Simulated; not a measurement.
Values are calculated unless marked as measured or tabulated.
Numerical settings for neutral radon, [Rn]. Level of theory: scalar-relativistic Kohn-Sham, PBE, spin-polarised, spherical densities, finite nucleus; Fermi nuclear charge, rms radius 5.6915 fm (a radial shooting solver on a logarithmic mesh with Libxc functionals). The defaults (mesh step 0.008 in ln r, mesh end at 40 bohr or more with all orbitals vanishing there, Anderson mixing 0.5 over 9 steps, residual threshold near 1e-9 with the energy settled to 1e-9 hartree or 1e-11 of itself, here a cap of 56 iterations) give E = -23547.384 hartree and 6p at -7.717 eV in 14 iterations. Run on one thread of a shared host, so times are rough (Intel(R) Xeon(R) Platinum 8488C): 0.29 s of CPU time, 0.29 s wall, 14 iterations on 2440 mesh points. Changes against that run (0 stands for a change within the tolerance of the run):

| setting | iterations | converged | E (mhartree) | e(6p) (meV) | CPU (s) |
|---|---|---|---|---|---|
| mesh step in ln r 0.02 | 14 | yes | +0.000888 | 0 | 0.13 |
| mesh step in ln r 0.005 | 14 | yes | 0 | 0 | 0.47 |
| mesh step in ln r 0.08 | 2 | no | diverged | - | 0.02 |
| mesh end (bohr) 20 | 14 | yes | 0 | 0 | 0.31 |
| mesh end (bohr) 8 | 14 | yes | +1.36 | +64.1 | 0.28 |
| residual threshold 0.1 | 9 | yes | 0 | +0.69 | 0.22 |
| residual threshold 1e-05 | 10 | yes | 0 | -0.217 | 0.24 |
| mixing 1.5 | 14 | yes | 0 | 0 | 0.31 |
| linear mixing, mixing 0.8 | 56 | no | 0 | 0 | 1.1 |
| linear mixing, mixing 0.5 | 30 | yes | 0 | 0 | 0.52 |
| mixing history 2 | 19 | yes | 0 | 0 | 0.37 |
| iteration cap 2 | 2 | no | +7.58 | -5.47e+03 | 0.07 |

Settings that end as converged yet miss the energy by more than 1 mhartree: mesh end (bohr) 8 (+0.00136 hartree). A mesh that ends early acts as a hard wall.
